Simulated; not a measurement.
Reactions of CH6F2GeOSn (`C[O][Sn]([F])([F])[GeH3]`).

Calculated with an electronic-structure code (gas phase, PBE0-D4/def2-TZVP geometries, no zero-point term in ΔE). CBS: MP2 limit from def2 TZ/QZ plus the TZ coupled-cluster correction, frozen cores. This one scheme is used for every species, atoms too. Functionals use def2-TZVPP. No spin–orbit coupling; open shells (•) take unrestricted orbitals. Spin–orbit coupling would lower the free atoms: a little for C, F, O; clearly for Ge; strongly for Sn. def2 core potentials past Kr. Bonds to Ge, Sn are less sure, by a few kJ/mol each and by 10 to 20 or more in all where they break to atoms, as the def2 sets lack core-valence functions. Scalar relativity is left out up to krypton. One conformer a species, not always the lowest. Close contacts that the SMILES don't draw, and that count in the energies: O···B 1.68 Å in `BCO`.

```json
{"reaction": "`C[O][Sn]([F])([F])[GeH3]` + H–F → `C[O][Sn]([F])([F])[F]` + GeH₄", "CCSD(T)/CBS(def2) (kcal/mol)": "8.4"}
{"reaction": "`C[O][Sn]([F])([F])[GeH3]` + `BCO` → `C[O][Sn]([OH])([F])[F]` + `B[CH2][GeH3]`", "CCSD(T)/CBS(def2) (kcal/mol)": "-14.0"}
{"reaction": "`C[O][Sn]([F])([F])[GeH3]` + CH₃OH → `C[O][Sn]([F])([F])[O]C` + GeH₄", "CCSD(T)/CBS(def2) (kcal/mol)": "12.9"}
{"reaction": "`C[O][Sn]([F])([F])[GeH3]` + H₂O → `C[O][Sn]([OH])([F])[F]` + GeH₄", "CCSD(T)/CBS(def2) (kcal/mol)": "?"}
{"reaction": "`C[O][Sn]([F])([F])[GeH3]` + `c1ccccc1` → `C[O][Sn]([F])([F])[c]1ccccc1` + GeH₄", "CCSD(T)/CBS(def2) (kcal/mol)": "?"}
{"reaction": "`C[O][Sn]([F])([F])[GeH3]` + NH₃ → `C[O][Sn]([NH2])([F])[F]` + GeH₄", "CCSD(T)/CBS(def2) (kcal/mol)": "14.6"}
{"reaction": "`C[O][Sn]([F])([F])[GeH3]` → `C[O][Sn][F]` + `[F][GeH3]`", "CCSD(T)/CBS(def2) (kcal/mol)": "4.2"}
{"reaction": "`C[O][Sn]([F])([F])[GeH3]` → `[F][Sn][F]` + `C[O][GeH3]`", "CCSD(T)/CBS(def2) (kcal/mol)": "?"}
{"reaction": "`C[O][Sn]([F])([F])[GeH3]` + H–F → `[F][Sn]([F])([F])[GeH3]` + CH₃OH", "CCSD(T)/CBS(def2) (kcal/mol)": "-5.4"}
{"reaction": "`C[O][Sn]([F])([F])[GeH3]` → C• + 2 F• + Ge• + 6 H• + O• + Sn•", "CCSD(T)/CBS(def2) (kcal/mol)": "953.3"}
```

(1) Fill in the missing values. (Best estimate.)

Largest T1 diagnostic: 0.017, for `C[O][Sn][F]`.

Answers

(1) Computed: `C[O][Sn]([F])([F])[GeH3]` + H₂O → `C[O][Sn]([OH])([F])[F]` + GeH₄: +12.8 kcal/mol; `C[O][Sn]([F])([F])[GeH3]` + `c1ccccc1` → `C[O][Sn]([F])([F])[c]1ccccc1` + GeH₄: +15.1 kcal/mol; `C[O][Sn]([F])([F])[GeH3]` → `[F][Sn][F]` + `C[O][GeH3]`: +3.9 kcal/mol.

Wall-clock times of runs on species here (2 to 19 atoms): PBE0-D4/def2-TZVPP single point (19 runs), 0.15 to 5.5 s each on 2 to 4 threads, plus one NVIDIA H100 GPU for 3 of the runs; PBE0-D4/def2-TZVP relaxation (19 runs), 0.76 to 69 s each on 2 to 4 threads, plus one NVIDIA H100 GPU for 5 of the runs; CCSD(T)/def2-TZVPP single point (19 runs), 0.25 s to 5.5 min each on 2 to 4 threads, plus one NVIDIA H100 GPU for 6 of the runs; PBE0-D4/def2-TZVP vibrational analysis (17 runs), 0.8 s to 2.6 min each on 2 to 4 threads, plus one NVIDIA H100 GPU for 4 of the runs. They ran on various AMD EPYC and Arm Neoverse processors (where recorded). Some hosts and some GPUs were shared with other jobs. The program was a development build.
